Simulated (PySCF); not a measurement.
Isomers of CH6B2O. Isolated molecules, 0 K electronic values unless said otherwise. One relaxed conformer stands for each flexible species; it need not be the lowest. Strings in code marks are SMILES. Quantity: electronic energy of isomers of CH6B2O relative to `BOBC` (H–B–O–B torsion 91°, B–O–B–C torsion -1°). Level 1: PBE-D3(BJ)/def2-TZVP // B3LYP-D3(BJ)/def2-TZVP (PySCF). Level 2: B3LYP-D3(BJ)/def2-TZVP (PySCF). B3LYP has the VWN-RPA correlation part, as in Gaussian.

```
case                                                 level 1 (kcal/mol)  level 2 (kcal/mol)
---------------------------------------------------  ------------------  ------------------
`BCBO`                                                             24.0                26.2
`CBBO` (C–B–B–O torsion -95°, B–B–O–H torsion 0°)                  33.6                36.6
`BB(C)O` (H–B–B–O torsion -93°, C–B–O–H torsion 1°)                33.8            withheld
`BCOB`                                                             50.7                51.1
`BBOC` (H–B–B–O torsion 93°, B–B–O–C torsion 0°)                   56.3                57.6
`BC(B)O`                                                           80.2                83.5
`BBCO`                                                             85.8                89.2
```

Task: Fit level 2 = a + b·x to the 6 complete rows by least squares, with x = level 1 in kcal/mol. Give a, b and the rms residual, and predict the withheld value.

Result: Means of the 6 rows: x̄ = 55.1, ȳ = 57.367 kcal/mol. Σ(x − x̄)² = 3022.8 and Σ(x − x̄)(y − ȳ) = 3076.8, so b = 1.018 and a = ȳ − b·x̄ = 1.28 kcal/mol. The rms residual is 1.03 kcal/mol. At x = 33.8 the line gives 35.7 kcal/mol. The run for `BB(C)O` (H–B–B–O torsion -93°, C–B–O–H torsion 1°) gave 36.1 kcal/mol, so the line is off by 0.4 kcal/mol, within twice the rms residual.

Codes: PySCF.
